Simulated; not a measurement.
Results of a calculation; reference values are marked as such.
Rn3+, 83 electrons, occupied as [Hg] 6p3 (the NIST ground configuration).

Code: a radial shooting solver on a logarithmic mesh with Libxc functionals. Model: scalar-relativistic Kohn-Sham, PBE, spin-polarised, spherical densities, finite nucleus; open shells are filled with parallel spins first (spin-orbit coupling, left out, can overturn this in heavy ions); Fermi nuclear charge, rms radius 5.6915 fm.

Energy parts (hartree):
total: -23545.1824
kinetic: 26979.5991
electron-nucleus: -58960.9881
Hartree: 8854.7101
exchange-correlation: -418.5035

Orbitals (lengths in bohr, moments of r in powers of bohr; r(max) is where P^2 peaks):
| orbital | occ. | eigenvalue (hartree) | <1/r> | <r> | r(max) |
|---|---|---|---|---|---|
| 1s up | 1 | -3622.882 | 109.2 | 0.01504 | 0.009128 |
| 1s down | 1 | -3622.879 | 109.2 | 0.01504 | 0.009128 |
| 2s up | 1 | -660.7358 | 25.70 | 0.06326 | 0.05343 |
| 2s down | 1 | -660.7346 | 25.70 | 0.06326 | 0.05343 |
| 2p up | 3 | -560.7035 | 22.18 | 0.05800 | 0.04490 |
| 2p down | 3 | -560.7013 | 22.18 | 0.05800 | 0.04490 |
| 3s up | 1 | -162.9272 | 9.515 | 0.1632 | 0.1508 |
| 3s down | 1 | -162.9253 | 9.515 | 0.1632 | 0.1508 |
| 3p up | 3 | -134.6253 | 8.506 | 0.1660 | 0.1519 |
| 3p down | 3 | -134.6233 | 8.506 | 0.1660 | 0.1519 |
| 3d up | 5 | -107.4428 | 7.949 | 0.1506 | 0.1239 |
| 3d down | 5 | -107.4409 | 7.949 | 0.1506 | 0.1239 |
| 4s up | 1 | -39.72056 | 4.123 | 0.3567 | 0.3375 |
| 4s down | 1 | -39.71751 | 4.123 | 0.3567 | 0.3375 |
| 4p up | 3 | -30.44929 | 3.680 | 0.3816 | 0.3577 |
| 4p down | 3 | -30.44606 | 3.680 | 0.3816 | 0.3577 |
| 4d up | 5 | -20.24339 | 3.318 | 0.3987 | 0.3622 |
| 4d down | 5 | -20.23976 | 3.318 | 0.3987 | 0.3622 |
| 4f up | 7 | -9.12026 | 2.951 | 0.4071 | 0.3207 |
| 4f down | 7 | -9.11624 | 2.952 | 0.4070 | 0.3207 |
| 5s up | 1 | -8.55506 | 1.791 | 0.7688 | 0.7197 |
| 5s down | 1 | -8.54630 | 1.791 | 0.7688 | 0.7198 |
| 5p up | 3 | -5.84719 | 1.544 | 0.8703 | 0.8004 |
| 5p down | 3 | -5.83830 | 1.545 | 0.8694 | 0.8007 |
| 5d up | 5 | -2.84803 | 1.224 | 1.073 | 0.9342 |
| 5d down | 5 | -2.82928 | 1.231 | 1.065 | 0.9333 |
| 6s up | 1 | -1.90543 | 0.7256 | 1.781 | 1.625 |
| 6s down | 1 | -1.82148 | 0.7357 | 1.767 | 1.606 |
| 6p up | 3 | -1.30972 | 0.5904 | 2.153 | 1.946 |
| 6p down | 0 | -1.21492 | 0.5900 | 2.163 | 1.934 |

The highest occupied level is 6p up at -35.639 eV. Summed over all electrons, <r^2> = 48.42 bohr^2, which gives a Langevin (diamagnetic) susceptibility term of -38.4 x 10^-6 cm^3/mol. For comparison, the ionisation energy in NIST's Atomic Spectra Database is 37 eV (theoretical). In exact Kohn-Sham theory the highest level is minus the ionisation energy, but local and semilocal functionals leave it too shallow, through self-interaction and a potential that decays too fast; potentials with the right tail come closer. Spin moment in Bohr magnetons: 3.

Run time: the calculation behind this took 0.29 s of wall time on one thread (processor not recorded).
